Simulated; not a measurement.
A set of 12 reactions (redistribution), with CCSD(T)/CBS values in kJ/mol:

```csv
reaction,ΔE
`O=C[SiH2]CS` + `[SbH2][TeH]` → `SC[SiH2][SbH2]` + `O=C[TeH]`,30.8
`N[SiH](O)[SiH2]F` + `C=N[SiH2]C` → `C[SiH2][SiH](N)O` + `C=N[SiH2]F`,-21.9
`[CH3][Zr]([CH3])([F])[F]` + `[F][ZnH]` → `[CH3][Zr]([F])([F])[F]` + `[CH3][ZnH]`,-119.9
`C[Se][InH2]` + `C[O][GeH3]` → `C[Se][GeH3]` + `C[O][InH2]`,43.2
`FB[SiH3]` + `OCCN[SiH3]` → `OCCBF` + `[SiH3]N[SiH3]`,-162.5
`[CH3][Zr]([CH3])([F])[F]` + `C[N](C)[GeH3]` → `C[N](C)[Zr]([CH3])([CH3])[F]` + `[F][GeH3]`,55.4
`C[BH][GaH2]` + `[OH][Ga]1[CH2][S]1` → `O[BH][GaH2]` + `[CH3][Ga]1[CH2][S]1`,-98.1
`CO[SiH](O)O` + `[Cl][Hf]([Cl])([Cl])[SeH]` → `CO[SiH](O)Cl` + `[OH][Hf]([Cl])([Cl])[SeH]`,24.3
`C[O][Sn][Br]` + `OB(O)Cl` → `[Cl][Sn][Br]` + `COB(O)O`,-97.4
`FB[SiH3]` + `O[CH2][GeH3]` → `FB[CH2][GeH3]` + `O[SiH3]`,-252.3
`C=N[SiH2]S` + `BN(C)C` → `CN(C)[SiH2]S` + `BN=C`,24.7
`B[CH2][AlH2]` + `CB(C)N[SiH3]` → `C[B](C)[AlH2]` + `BCN[SiH3]`,293.3
```

Computed with an electronic-structure code on PBE0-D4/def2-TZVP structures; ΔE is electronic, products minus reactants. CCSD(T)/CBS adds triple-zeta CCSD(T) − MP2 to the extrapolated MP2 energy (def2 sets, frozen cores). This one scheme is used for every species. Functionals use def2-TZVPP. B3LYP here is the variant with VWN-RPA as its local correlation; programs differ in this. def2 core potentials past Kr. For Br, Ga, Ge, Hf, In, Sb, Se, Sn, Te, Zr outer-core shells are correlated without core-valence functions, which leaves a few kJ/mol of doubt a bond. Scalar relativity is left out up to krypton. One conformer a species, not always the lowest.

Give the mean, mean absolute and largest difference (level minus CCSD(T)/CBS, kJ/mol) for: PBE-D4, PBE0-D4, PBE, PBE0, B3LYP, HF/def2-TZVPP, SCS-MP2/def2-TZVPP, CCSD/def2-TZVPP, CCSD(T)/def2-TZVPP, HF/def2-QZVPP, MP2/def2-QZVPP, SCS-MP2/def2-QZVPP, HF/CBS(def2), CCSD/CBS(def2). (Estimate.)

The calculation gave: 
| level | mean | mean absolute | largest |
| --- | --- | --- | --- |
| PBE-D4 | -1.7 | 10.6 | 24.4 |
| PBE0-D4 | -1.5 | 6.1 | 14.3 |
| PBE | -1.5 | 11.0 | 25.4 |
| PBE0 | -1.3 | 6.8 | 15.2 |
| B3LYP | -1.6 | 5.3 | 10.8 |
| HF/def2-TZVPP | 0.6 | 9.9 | -28.8 |
| SCS-MP2/def2-TZVPP | -0.8 | 3.8 | -8.3 |
| CCSD/def2-TZVPP | -0.2 | 2.4 | -4.6 |
| CCSD(T)/def2-TZVPP | -0.3 | 2.8 | -6.9 |
| HF/def2-QZVPP | 0.7 | 10.5 | -29.1 |
| MP2/def2-QZVPP | -1.6 | 5.2 | -16.4 |
| SCS-MP2/def2-QZVPP | -0.5 | 3.2 | -9.1 |
| HF/CBS(def2) | 0.8 | 10.6 | -29.1 |
| CCSD/CBS(def2) | 0.1 | 2.2 | -5.6 |

The largest T1 diagnostic in the set is 0.018, for `[F][ZnH]` (customary mark 0.02).

CCSD(T)/CBS is a level of theory with its own doubt, and the functionals carry their triple-zeta basis error, so these figures describe this set and don't rank the functionals.

Wall times of runs on species here (3 to 19 atoms): PBE-D4/def2-TZVPP single point (46 runs), 0.86 to 12 s each on 2 to 4 threads, plus one NVIDIA H100 GPU for one of the runs; MP2/def2-QZVPP single point (41 runs), 3.5 to 56 s each on 2 to 4 threads, plus one NVIDIA H100 GPU for 3 of the runs; PBE0-D4/def2-TZVP relaxation (46 runs), 3.7 s to 6.5 min each on 2 to 4 threads, plus one NVIDIA H100 GPU for 3 of the runs; PBE0-D4/def2-TZVP vibrational analysis (37 runs), 9.5 s to 7.5 min each on 2 to 4 threads. They ran on various AMD EPYC, Arm Neoverse and Intel Xeon processors (where recorded). Some hosts and some GPUs were shared with other jobs. The program was a development build.
